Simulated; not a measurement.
Isolated molecules relaxed with PBE0-D4/def2-TZVP; ΔE leaves out vibrations. CCSD(T)/CBS adds triple-zeta CCSD(T) − MP2 to the extrapolated MP2 energy (def2 sets, frozen cores). Functionals use def2-TZVPP. For Ge outer-core shells are correlated without core-valence functions, which leaves a few kJ/mol of doubt a bond. Scalar relativity is left out up to krypton. Each species was taken in one conformer, which may not be the lowest.

`CN[BH][GeH3]` + `NC#CO` → `NC#C[O][GeH3]` + `BNC`  (cleavage of the Ge–B bond)

| level | ΔE (kcal/mol) |
| --- | --- |
| ωB97X-V | -9.5 |
| B2PLYP | -10.8 |
| PBE | -6.3 |
| PBE0 | -6.7 |
| HF/def2-TZVPP | -14.8 |
| SCS-MP2/def2-TZVPP | -12.0 |
| CCSD(T)/def2-TZVPP | -9.3 |
| MP2/def2-QZVPP | -10.2 |

Q: What does CCSD(T)/CBS give? (Estimate.)

A: the program gave: -8.2 kcal/mol. The listed levels differ from it by -1.3, -2.6, 1.9, 1.5, -6.6, -3.8, -1.1, -2.0 kcal/mol.

Largest T1 diagnostic among the species: 0.013.

In def2-TZVPP, CCSD(T) changes the Hartree–Fock value by +5.5 kcal/mol (the triples alone add +0.3 kcal/mol) and MP2 changes it by +4.1 kcal/mol.

CCSD(T)/CBS has its own doubt, a few kJ/mol and more with outer-core shells, so smaller differences from it don't rank the levels.

Wall-clock times of runs on species here (7 to 12 atoms): PBE0-D4/def2-TZVPP single point (4 runs), 0.85 to 4.2 s each; CCSD(T)/def2-TZVPP single point (4 runs), 10 s to 2.8 min each. They ran on 2 to 4 threads of various Arm Neoverse and Intel Xeon processors. The hosts were shared with other jobs. The program was a development build.
